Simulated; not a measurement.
Consider the substitution at a C–C bond: `[SiH3]C#CC=S` + H–F → `FC#C[SiH3]` + `C=S`.

Gas-phase electronic energies from the program, PBE0-D4/def2-TZVP geometries. CCSD(T)/CBS adds triple-zeta CCSD(T) − MP2 to the extrapolated MP2 energy (def2 sets, frozen cores). This one scheme is used for every species.

```
             level  ΔE (kJ/mol)
SCS-MP2/def2-QZVPP        141.3
    CCSD/CBS(def2)        133.4
```

What does CCSD(T)/CBS give? (Best estimate.)

Computed: +138.8 kJ/mol. The listed levels differ from it by 2.5, -5.4 kJ/mol.

Largest T1 diagnostic among the species: 0.016.

At CCSD(T), def2-SVP lies −22.6 kJ/mol from the extrapolated value and def2-TZVPP −5.4 kJ/mol. From BLYP to BHLYP (50 % exact exchange), in def2-TZVPP and without D4, ΔE moves by −3.2 kJ/mol.

CCSD(T)/CBS has its own doubt, a few kJ/mol and more with outer-core shells, so smaller differences from it don't rank the levels.

Wall times of runs on species here: PBE0-D4/def2-TZVP vibrational analysis (4 runs), 1.2 s to 2.8 min each. They ran on 2 threads of Arm Neoverse V1 or Arm Neoverse V2 (where recorded). Some shared hosts; development build.
